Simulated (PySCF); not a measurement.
The metal is changed in MF3. Isolated molecules, 0 K electronic values unless said otherwise. Multiplicities are imposed; where one is given, others were not computed.

Quantity: adiabatic spin-state energy, in kcal/mol.

Case: [Fe(F)3]: multiplicity 6 minus multiplicity 4. The other species in the difference include [Fe(F)3] (neutral, multiplicity 4). Geometry of [Fe(F)3] (neutral, multiplicity 6, Å):

```xyz
4

Fe     0.0238     0.0051     0.0488
F      1.7494    -0.2571     0.3040
F     -0.5318     0.9910    -1.3039
F     -1.1439    -0.7200     1.1540
```

### Question
Predict the adiabatic spin-state energy from B3LYP-D3(BJ)/def2-TZVP // TPSS-D3(BJ)/def2-SVP (PySCF).

### Answer
-18.1 kcal/mol.
